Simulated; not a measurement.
Reactions of `C[NH][GeH2][SiH3]`.

Computed with an electronic-structure code on PBE0-D4/def2-TZVP structures; ΔE is electronic, products minus reactants. CCSD(T)/CBS adds triple-zeta CCSD(T) − MP2 to the extrapolated MP2 energy (def2 sets, frozen cores). This one scheme is used for every species. Functionals use def2-TZVPP. For Ge outer-core shells are correlated without core-valence functions, which leaves a few kJ/mol of doubt a bond. Scalar relativity is left out up to krypton. One conformer a species, not always the lowest.

| reaction | ωB97X-V (kJ/mol) | MP2/CBS(def2) (kJ/mol) | CCSD(T)/CBS(def2) (kJ/mol) |
| --- | --- | --- | --- |
| `C[NH][GeH2][SiH3]` → `[GeH2]` + `CN[SiH3]` | 142 | 150 | 139 |
| `C[NH][GeH2][SiH3]` + `[OH][AlH][CH2]F` → `F[CH2][AlH][O][SiH3]` + `C[NH][GeH3]` | -93 | -96 | -92 |
| `C[NH][GeH2][SiH3]` + `NCF` → `FCN[SiH3]` + `C[NH][GeH3]` | -26 | -31 | -25 |
| `C[NH][GeH2][SiH3]` + H–F → `[F][GeH2][SiH3]` + CH₃NH₂ | -63 | -44 | -48 |
| `C[NH][GeH2][SiH3]` + `CC(C)S` → `CC(C)S[SiH3]` + `C[NH][GeH3]` | -40 | -49 | -41 |
| `C[NH][GeH2][SiH3]` + H₂S → `[SiH3][GeH2][SH]` + CH₃NH₂ | -49 | -50 | -48 |
| `C[NH][GeH2][SiH3]` + H–F → `C[NH][GeH2][F]` + SiH₄ | -77 | -66 | -64 |
| `C[NH][GeH2][SiH3]` + `BO[SiH2]S` → `BO[SiH2]S[SiH3]` + `C[NH][GeH3]` | -48 | -57 | -49 |
| `C[NH][GeH2][SiH3]` + `[OH][GeH]([F])[SH]` → `[OH][GeH]([F])[S][SiH3]` + `C[NH][GeH3]` | -48 | -56 | -48 |
| `C[NH][GeH2][SiH3]` + H₂ → `C[NH][GeH3]` + SiH₄ | -11 | -3 | -5 |

Largest T1 diagnostic: 0.013, for `BO[SiH2]S[SiH3]`.

Wall times of runs on species here (2 to 15 atoms): PBE0-D4/def2-TZVPP single point (22 runs), 0.05 to 5.5 s each on 2 to 4 threads, plus one NVIDIA H100 GPU for one of the runs; PBE0-D4/def2-TZVP vibrational analysis (17 runs), 0.15 s to 2.8 min each on 2 to 4 threads. They ran on various AMD EPYC, Arm Neoverse and Intel Xeon processors (where recorded). Some hosts and some GPUs were shared, and the program was a development build.
